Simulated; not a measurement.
The numbers below are computed, except where a source is named.
Valence configurations of Ts (all share [Rn]). Level of theory: scalar-relativistic Kohn-Sham, PBE, spin-polarised, spherical densities, finite nucleus; open shells are filled with parallel spins first (spin-orbit coupling, left out, can overturn this in heavy ions); Fermi nuclear charge, rms radius 6.13 fm (estimated from 0.836 A^(1/3) + 0.57 fm) (a radial shooting solver on a logarithmic mesh with Libxc functionals). Energies are relative to 5f14 6d10 7s2 7p5; eigenvalues in eV for spin up.

| valence | E (eV) | moment (Bohr magnetons) | e(5f) | e(6d) | e(7p) | e(7s) |
|---|---|---|---|---|---|---|
| 5f14 6d10 7s2 7p5 | 0.000 | 1 | -140.18 | -31.229 | -6.409 | -24.737 |
| 5f14 6d10 7s1.5 7p5.5 | 9.297 | 1 | -141.35 | -32.285 | -6.746 | -25.523 |
| 5f14 6d9.5 7s2 7p5.5 | 12.865 | 1 | -142.63 | -33.070 | -6.762 | -25.808 |
| 5f14 6d10 7s1 7p6 | 18.688 | 1 | -142.50 | -33.322 | -7.077 | -26.293 |
| 5f14 6d9 7s2 7p6 | 26.221 | 1 | -145.07 | -34.890 | -7.104 | -26.854 |
| 5f13.5 6d10 7s2 7p5.5 | 68.513 | 1 | -146.66 | -33.686 | -6.762 | -25.925 |
| 5f13 6d10 7s2 7p6 | 139.74 | 1 | -153.18 | -36.151 | -7.105 | -27.096 |

A standard periodic table (an extrapolation for this element) lists [Rn] 5f14 6d10 7s2 7p5 as the ground configuration; this level of theory agrees among the configurations tried. The energies are those of spherical high-spin densities, not of single terms.

Cost: 7 timed runs behind this needed 0.39 to 0.41 s of wall time each (median 0.39 s), on one thread (processor not recorded).
